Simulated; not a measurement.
Isolated molecules relaxed with PBE0-D4/def2-TZVP; ΔE leaves out vibrations. CCSD(T)/CBS adds triple-zeta CCSD(T) − MP2 to the extrapolated MP2 energy (def2 sets, frozen cores). This one scheme is used for every species. Functionals use def2-TZVPP. B3LYP here is the variant with VWN-RPA as its local correlation; programs differ in this. Scalar relativity is left out up to krypton. One conformer a species, not always the lowest.

Reaction (cleavage of the Zn–Si bond): `[OH][Zn][SiH3]` + CH₃SH → `C[S][Zn][OH]` + SiH₄

```json
{"level": "B2PLYP", "ΔE (kJ/mol)": "-46.4"}
{"level": "B3LYP", "ΔE (kJ/mol)": "-41.2"}
{"level": "CCSD/def2-TZVPP", "ΔE (kJ/mol)": "-46.7"}
{"level": "SCS-MP2/def2-QZVPP", "ΔE (kJ/mol)": "-54.9"}
```

Q: What does CCSD(T)/CBS give? (An estimate is asked.)

A: The calculation gave: -49.1 kJ/mol. The listed levels differ from it by 2.7, 7.9, 2.4, -5.8 kJ/mol.

Largest T1 diagnostic among the species: 0.016.

From PBE to PBE0 (25 % exact exchange), in def2-TZVPP and without D4, ΔE moves by −4.0 kJ/mol. In def2-TZVPP, CCSD(T) changes the Hartree–Fock value by +11.2 kJ/mol (the triples alone add +0.0 kJ/mol) and MP2 changes it by +4.9 kJ/mol.

CCSD(T)/CBS has its own doubt, a few kJ/mol, so smaller differences from it don't rank the levels.

Wall times of runs on species here (5 to 8 atoms): PBE0-D4/def2-TZVPP single point (4 runs), 0.35 to 4.7 s each; PBE0-D4/def2-TZVP relaxation (4 runs), 2 to 51 s each. They ran on 2 to 4 threads of various AMD EPYC and Intel Xeon processors (where recorded). Some hosts were shared, so the times are rough. The program was a development build.
